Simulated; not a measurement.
All-electron atom: Pt IV in [Xe] 4f14 5d7. Method: Dirac Kohn-Sham, Wu-Cohen GGA, spin-unpolarised, spherical densities, finite nucleus; open shells fill j = l - 1/2 first; Fermi nuclear charge, rms radius 5.427 fm; computed with a radial shooting solver on a logarithmic mesh with Libxc functionals.

Normalised radial functions P(r) = r R(r) (large component), r in bohr:

```
   r/bohr * 5s1/2, o 4f7/2 (the largest magnitude, 1.42, reaches the edge; | marks zero, & curves that meet)
 0.001312                             o *
  0.00175                             o *
 0.002315                             o  *
 0.003088                             o  *
 0.004086                             o   *
  0.00545                             o   *
 0.007211                             o   *
 0.009618                             o   *
  0.01283                             o  *
  0.01697                             o*
  0.02264                            *o
  0.02995                         *   o
  0.03995                       *     o
  0.05328                       *     |o
   0.0705                          *  | o
  0.09403                             |  *o
   0.1244                             |      o*
   0.1659                             |      *    o
   0.2213                           * |                  o
   0.2928                 *           |                        o
   0.3906                  *          |                          o
   0.5168                             |  *                    o
   0.6893                             |                 o*
    0.912                             |          o           *
    1.216                             |    o          *
    1.622                             | o    *
    2.147                             o *
    2.863                             &
    3.788                             &
    5.052                             &
```

5s1/2: eigenvalue -136.47 eV, 4 radial nodes at r = 0.0202, 0.0811, 0.210, 0.489 bohr, <r> = 0.950 bohr, 90 % of the charge inside 1.36 bohr. 4f7/2: eigenvalue -103.57 eV, 0 radial nodes, <r> = 0.519 bohr, 90 % of the charge inside 0.839 bohr.

Time and hardware: the calculation behind this needed 0.18 s on one thread (processor not recorded).
